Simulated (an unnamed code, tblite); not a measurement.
Removing an electron: C9H16B⁻, a doped cluster cut from the lattice of diamond (B on a surface site). Total charge -1; singlet. Geometry: PBE-D4/def2-SVP. The unnamed code, gas phase; energy differences of separate SCF runs; the oxidised species was run as a doublet alone.

```xyz
26

C     1.625   -0.464   -0.517
C    -0.672   -0.809   -1.525
C    -0.185   -1.538    0.850
C     0.662    0.744    1.460
C    -1.695    0.475    0.576
C     0.227    1.616   -0.877
C     0.393   -1.394   -0.575
C     1.253    0.925    0.045
B    -1.137    0.680   -0.970
C    -0.585   -0.166    1.434
H     2.054   -0.350   -1.539
H     2.421   -0.928    0.115
H    -0.246   -0.755   -2.557
H    -1.533   -1.519   -1.585
H     0.567   -2.029    1.516
H    -1.075   -2.208    0.825
H     1.434    0.310    2.141
H     0.389    1.739    1.881
H    -2.602   -0.179    0.608
H    -1.999    1.445    1.041
H     0.691    1.776   -1.881
H     0.006    2.635   -0.474
H     0.741   -2.405   -0.909
H     2.196    1.522    0.140
H    -2.011    1.204   -1.715
H    -0.917   -0.326    2.492
```

The xTB rows come from tblite. Single mean-field runs in def2-TZVP are fitted with def2-universal-jkfit. HOMO above LUMO, or a gap near zero within one spin, warns that the state may not be the lowest or that an electron is smeared out.

| level | −HOMO (eV) | vertical IE (eV) | −LUMO (eV) | HOMO–LUMO gap (eV) | remarks |
| --- | --- | --- | --- | --- | --- |
| GFN1-xTB | 6.04 | 8.70 | -1.03 | 7.06 | – |
| GFN2-xTB | 4.73 | 7.39 | -5.89 | 10.61 | – |
| LDA (SPW92)/def2-TZVP | 0.94 | 3.44 | -3.38 | 4.31 | gap within one spin near zero (doublet) |
| PBE-D4/def2-TZVP | 0.83 | 3.40 | -3.56 | 4.38 | gap within one spin near zero (doublet) |
| PBE0-D4/def2-TZVP | 2.03 | 3.73 | -4.31 | 6.34 | – |

  Raw xTB energy differences between charge states are shifted by several eV; the methods need an empirical correction for them.

Time and hardware: 10 timed runs behind this (inputs of 26 atoms), on 1 to 2 threads of AMD EPYC 7R13, plus one NVIDIA H100 GPU for 6 of the runs. Of these: PBE-D4/def2-TZVP single point in the unnamed code (2 runs), 4.2 to 6 s each on one NVIDIA H100 GPU, with 2 threads; PBE0-D4/def2-TZVP single point in the unnamed code (2 runs), 5.5 to 7.5 s each on one NVIDIA H100 GPU, with 2 threads. The hosts and some GPUs were shared with other jobs. The unnamed code was a development build.
